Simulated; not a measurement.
Start from `F[SiH](S)S` and change one atom or group to get `B[SiH](F)S`.

PBE0-D4/def2-TZVP geometries, multiplicity 1. Each molecule was computed in one conformer, which needn't be the lowest.

```tsv
property	`F[SiH](S)S`
size of the dipole moment (PBE/def2-TZVPP) / D	1.23
HOMO energy (ωB97M-V/def2-TZVPP) / eV	-10.11
HOMO energy (PBE/def2-TZVPP) / eV	-6.67
HOMO energy (PBE0/def2-TZVPP) / eV	-7.93
HOMO energy (B3LYP/def2-TZVPP) / eV	-7.66
LUMO energy (B3LYP/def2-TZVPP) / eV	-0.49
```

Question: What does the change do to each property? (Best estimate.)

Answer: the program gave:
```csv
property,`B[SiH](F)S`,shift
size of the dipole moment (PBE/def2-TZVPP) / D,1.06,-0.17
HOMO energy (ωB97M-V/def2-TZVPP) / eV,-9.56,0.55
HOMO energy (PBE/def2-TZVPP) / eV,-6.38,0.29
HOMO energy (PBE0/def2-TZVPP) / eV,-7.49,0.44
HOMO energy (B3LYP/def2-TZVPP) / eV,-7.30,0.36
LUMO energy (B3LYP/def2-TZVPP) / eV,-0.87,-0.38
```

With PBE0 the HOMO rises by 0.44 eV and the LUMO falls by 0.42 eV, so the gap narrows by about 0.86 eV. PBE moves the HOMO by 0.29 eV and ωB97M-V by 0.55 eV. The zero-point energy changes by 30.5 kJ/mol with +3 modes. Dipoles are sizes alone; their direction can turn.

B3LYP here is the variant with VWN-RPA as its local correlation; programs differ in this.

Wall-clock times of runs on species here (7 to 8 atoms): PBE0-D4/def2-TZVPP single point (2 runs), 2.7 to 3.6 s each; PBE0-D4/def2-TZVP vibrational analysis (2 runs), 91 s to 1.8 min each. They ran on 2 threads of AMD EPYC 7B13 or Arm Neoverse V1. The hosts were shared with other jobs. The program was a development build.
